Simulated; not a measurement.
All-electron atom: Am29+ in [Kr] 4d10 4f14 5s2 5p3 7d1 (not the ground configuration). Method: Dirac Kohn-Sham, PBE, spin-unpolarised, spherical densities, finite nucleus; open shells are shared between the two j in proportion to 2j + 1; Fermi nuclear charge, rms radius 5.9048 fm; computed with a radial shooting solver on a logarithmic mesh with Libxc functionals.

Radial electron density D(r) = 4 pi r^2 rho(r):

r (bohr),D(r) (e/bohr)
0.0005297,11.74
0.0006118,14.30
0.0007065,17.37
0.0008225,21.23
0.0009499,25.58
0.001097,30.68
0.001267,36.63
0.001475,43.90
0.001703,51.80
0.001967,60.68
0.002272,70.52
0.002624,81.21
0.003055,93.20
0.003528,104.9
0.004074,116.4
0.004705,127.3
0.005477,137.2
0.006326,144.4
0.007306,148.8
0.008437,150.1
0.009744,148.2
0.01134,143.4
0.0131,137.6
0.01513,132.6
0.01747,130.8
0.02034,134.3
0.02349,143.5
0.02713,157.1
0.03133,171.7
0.03618,182.2
0.04212,184.2
0.04865,176.1
0.05618,162.3
0.06489,150.7
0.07554,149.4
0.08724,160.2
0.1007,174.6
0.1164,179.7
0.1344,166.9
0.1564,139.7
0.1807,117.5
0.2086,112.3
0.241,121.1
0.2805,127.9
0.324,117.6
0.3741,91.94
0.4321,62.86
0.499,40.32
0.5809,25.14
0.6709,15.42
0.7748,8.308
0.8948,3.846
1.042,1.442
1.203,0.3035
1.389,0.1190
1.605,0.7039
1.853,1.045
2.157,0.6559
2.491,0.2157
2.877,0.03696
3.323,0.003159
3.869,0.0001032

D(r) has 5 maxima, at r = 0.00830, 0.0402, 0.114, 0.278, 1.84 bohr, and minima at 0.0173, 0.0709, 0.202, 1.32 bohr, inside which lie 2.10, 10.83, 30.43, 65.22 electrons.

Timing: the calculation behind this took 0.14 s of wall time on one thread (processor not recorded).
